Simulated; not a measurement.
Trial structure: Mo(O)3 (intended: SMILES [O]=[Mo](=[O])=[O]), every atom displaced at random, sigma 0.10 A.

```xyz
4

Mo     0.2093    -0.1359    -0.2690
O     -1.2086    -1.1592    -0.2410
O     -0.0952     1.3226    -0.7217
O      1.0945    -0.0275     1.2317
```
Charge 0, spin multiplicity 1.

Does this structure survive relaxation with B3LYP (VWN5)/def2-TZVP with def2 ECPs, restricted, and what comes out?

After 4 energy evaluations the energy has fallen by 17.5 kcal/mol and the intended bonds are there. The end point (C3v): minimum.

Final geometry:
```xyz
4

Mo     0.2529    -0.1651    -0.2710
O     -1.1490    -1.1337    -0.1789
O     -0.1447     1.4106    -0.7919
O      1.0408    -0.1117     1.2417
```

Bonds are judged by distance (1.2 times the sum of covalent radii, 1.32 for bridging hydrogen, 1.5 where pieces are held stiffly; atoms across a flat four-ring of two O, N, S or halogen bridges, and doubly bridged s-block atoms, are not joined).
